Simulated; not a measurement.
Energy profile

The step: CH₆F₂Si₂ ([CH3][Si]([F])([F])[SiH3]) → CH₄F₂Si₂ ([F][Si]1([F])[CH2][SiH2]1) + H₂; bonds formed: Si2–C3, H4–H7; bonds broken: Si2–H7, C3–H4 (atoms numbered as in the saddle structure below).

Si1  (-0.016, -1.126, -0.769)
Si2  (1.016, 0.820, -0.137)
C3  (-0.871, -0.750, 0.722)
H4  (-0.622, 1.266, 0.376)
F5  (-0.873, -0.858, -2.087)
F6  (0.864, -2.409, -1.110)
H7  (-0.337, 2.029, 0.148)
H8  (1.569, 0.825, 1.236)
H9  (1.586, 2.016, -0.840)
H10  (-1.955, -0.845, 0.802)
H11  (-0.360, -0.967, 1.659)
(Å)

Electronic energies by CCSD(T) at an estimated basis limit (MP2 extrapolated from triple and quadruple zeta, plus CCSD(T) − MP2 in triple zeta), on PBE0-D4/def2-TZVP structures; CH6F2Si2, singlet; no counterpoise correction. Basis: def2-TZVPP and def2-QZVPP; cores frozen in the correlated methods. Extrapolation: Hartree–Fock as exp(−7.88 √X), correlation as X^−2.97.

(1) Give the profile in eV, counted from the start structure. (Judge from chemistry; the value comes from the calculation.)

No T1 diagnostic of these runs exceeds 0.015.

## Answers

(1) The calculation gives:
| point | eV |
| --- | --- |
| start structure | 0.000 |
| saddle | 4.375 |
| end structure | 2.273 |
| separated: CH4F2Si2 (linked as [F][Si]1([F])[CH2][SiH2]1; Si1, Si2, C3, F5, F6, H8, H9, H10, H11; singlet) + H2 (H4, H7; singlet) | 2.298 |

For scale, one of the runs: CCSD(T)/def2-TZVPP, 261 basis functions, launched by `dft run in.yaml --threads 8 --pin off --events-out ev --progress --plain --max-ram 19148MiB`. Hardware: 8 CPU threads of an AMD EPYC 9R45, shared host. Wall time 27 s; peak host memory 6.2 GiB.
